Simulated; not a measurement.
Results of a calculation; reference values are marked as such.
Species: Fr3.75+. Configuration: [Hg] 6p(up 3, down 0.25) (fractional occupations, a model configuration). Level of theory: scalar-relativistic Kohn-Sham, BLYP, spin-polarised, spherical densities, finite nucleus; Fermi nuclear charge, rms radius 5.6951 fm (a radial shooting solver on a logarithmic mesh with Libxc functionals).

Unscreened Slater integrals over Kohn-Sham orbitals (hartree). They are taken over the spin-up orbitals.

integral,value
"F0(6p,6p)",0.44450
"F2(6p,6p)",0.24586
"F0(6p,6s)",0.48007
"G1(6p,6s)",0.30574
"F0(6p,5d)",0.53749
"F2(6p,5d)",0.18426
"G1(6p,5d)",0.061648
"G3(6p,5d)",0.056949
"F0(6s,6s)",0.53127
"F0(6s,5d)",0.62279
"G2(6s,5d)",0.11827
"F0(5d,5d)",0.87381
"F2(5d,5d)",0.46249
"F4(5d,5d)",0.31293

Derived for the open shells (J is the average intra-shell exchange parameter used in DFT+U). 6p: J = F2/5 = 0.04917 hartree.

Run time: the calculation behind this took 0.31 s of wall time on one thread of Arm Neoverse V2. The host was shared, so the time is rough.
